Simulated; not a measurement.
At3+, configuration [Hg] 6p1.5 7p0.5 (fractional occupations, a model configuration).

All-electron calculation, Dirac Kohn-Sham, PBE, spin-unpolarised, spherical densities, finite nucleus; open shells fill j = l - 1/2 first; Fermi nuclear charge, rms radius 5.5391 fm. Program: a radial shooting solver on a logarithmic mesh with Libxc functionals.

Energy parts (eV):
| part | energy |
|---|---|
| total | -623609.71 |
| kinetic | 735216.48 |
| electron-nucleus | -1583215.97 |
| Hartree | 235670.74 |
| exchange-correlation | -11280.96 |

Orbitals (lengths in bohr, moments of r in powers of bohr; r(90%) holds 90 % of the orbital's charge):
orbital,occ.,eigenvalue (eV),r(90%),<1/r>,<r^4>,small-component weight
1s1/2,2,-95703.62,0.0281,107.1,2.957e-07,1.06e-01
2s1/2,2,-17361.37,0.100,26.67,0.00004170,2.46e-02
2p1/2,2,-16706.08,0.0872,26.64,0.00002434,2.48e-02
2p3/2,4,-14106.37,0.0995,20.80,0.00004101,2.15e-02
3s1/2,2,-4259.632,0.244,9.767,0.001496,8.34e-03
3p1/2,2,-3960.730,0.235,9.680,0.001286,8.30e-03
3p3/2,4,-3374.689,0.259,8.150,0.001886,7.36e-03
3d3/2,4,-2884.797,0.233,8.051,0.001222,7.25e-03
3d5/2,6,-2761.545,0.239,7.719,0.001368,7.00e-03
4s1/2,2,-1027.584,0.521,4.162,0.03196,2.92e-03
4p1/2,2,-896.0299,0.527,4.054,0.03330,2.82e-03
4p3/2,4,-749.6765,0.576,3.526,0.04773,2.46e-03
4d3/2,4,-535.6424,0.595,3.335,0.05334,2.26e-03
4d5/2,6,-508.3444,0.610,3.218,0.05922,2.17e-03
4f5/2,6,-229.4632,0.653,2.906,0.07877,1.81e-03
4f7/2,8,-222.9671,0.662,2.862,0.08321,1.78e-03
5s1/2,2,-217.5586,1.12,1.770,0.6925,8.35e-04
5p1/2,2,-170.4970,1.20,1.652,0.8941,7.47e-04
5p3/2,4,-140.6583,1.32,1.459,1.322,6.30e-04
5d3/2,4,-73.4693,1.62,1.204,2.965,4.46e-04
5d5/2,6,-69.5049,1.67,1.161,3.368,4.21e-04
6s1/2,2,-48.6119,2.62,0.7075,20.49,1.74e-04
6p1/2,1.5,-36.7184,3.00,0.6168,34.92,1.35e-04
6p3/2,0,-32.3977,3.30,0.5529,51.15,1.12e-04
7p1/2,0.5,-15.1793,6.31,0.2848,696.3,3.76e-05
7p3/2,0,-14.1064,6.73,0.2661,902.4,3.42e-05

The highest occupied level is 7p1/2 at -15.179 eV. The configuration is held as typed, so some empty levels lie below it. The electron density at the nucleus is 3.504e+06 e/bohr^3. Summed over all electrons, <r^2> = 53.85 bohr^2, which gives a Langevin (diamagnetic) susceptibility term of -42.7 x 10^-6 cm^3/mol.

The calculation behind this needed 0.17 s (wall time) on one thread (processor not recorded).
